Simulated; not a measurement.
The numbers below are computed, except where a source is named.
Species: Rn36+. Configuration: [Kr] 4d10 4f4.

Code: a radial shooting solver on a logarithmic mesh with Libxc functionals. Model: non-relativistic Kohn-Sham, LDA (Slater exchange, Perdew-Wang correlation), spin-unpolarised, spherical densities, point nucleus; relativity is left out, which matters for an element this heavy.

Energy parts (Ry):
part                       energy
total                 -42293.0117
kinetic                42283.6958
electron-nucleus      -95212.7994
Hartree                11285.8726
exchange-correlation    -649.7807

Orbitals (lengths in bohr, moments of r in powers of bohr):
[
 {"orbital": "1s", "occ.": "2", "eigenvalue (Ry)": "-6510.861", "<r>": "0.01760"},
 {"orbital": "2s", "occ.": "2", "eigenvalue (Ry)": "-1194.642", "<r>": "0.07386"},
 {"orbital": "2p", "occ.": "6", "eigenvalue (Ry)": "-1156.508", "<r>": "0.06233"},
 {"orbital": "3s", "occ.": "2", "eigenvalue (Ry)": "-366.7612", "<r>": "0.1840"},
 {"orbital": "3p", "occ.": "6", "eigenvalue (Ry)": "-348.5911", "<r>": "0.1747"},
 {"orbital": "3d", "occ.": "10", "eigenvalue (Ry)": "-314.6672", "<r>": "0.1518"},
 {"orbital": "4s", "occ.": "2", "eigenvalue (Ry)": "-152.3963", "<r>": "0.3776"},
 {"orbital": "4p", "occ.": "6", "eigenvalue (Ry)": "-144.1714", "<r>": "0.3751"},
 {"orbital": "4d", "occ.": "10", "eigenvalue (Ry)": "-129.1195", "<r>": "0.3661"},
 {"orbital": "4f", "occ.": "4", "eigenvalue (Ry)": "-109.4539", "<r>": "0.3400"},
 {"orbital": "5s", "occ.": "0", "eigenvalue (Ry)": "-82.64398", "<r>": "0.6687"},
 {"orbital": "5p", "occ.": "0", "eigenvalue (Ry)": "-78.81790", "<r>": "0.6759"}
]

The highest occupied level is 4f at -1489.2 eV. For comparison, the ionisation energy in NIST's Atomic Spectra Database is 1520 eV (theoretical). In exact Kohn-Sham theory the highest level is minus the ionisation energy, but local and semilocal functionals leave it too shallow, through self-interaction and a potential that decays too fast; potentials with the right tail come closer. Virial ratio -V/T = 2.00022. The density falls to 0.001 e/bohr^3 at r = 1.06 bohr. The electron density at the nucleus is 4.572e+05 e/bohr^3.

Beside tabulated values, note that spin-unpolarised runs miss the spin-polarisation part of the exchange energy of open shells.

Timing: the calculation behind this took 0.08 s of wall time on one thread (processor not recorded).
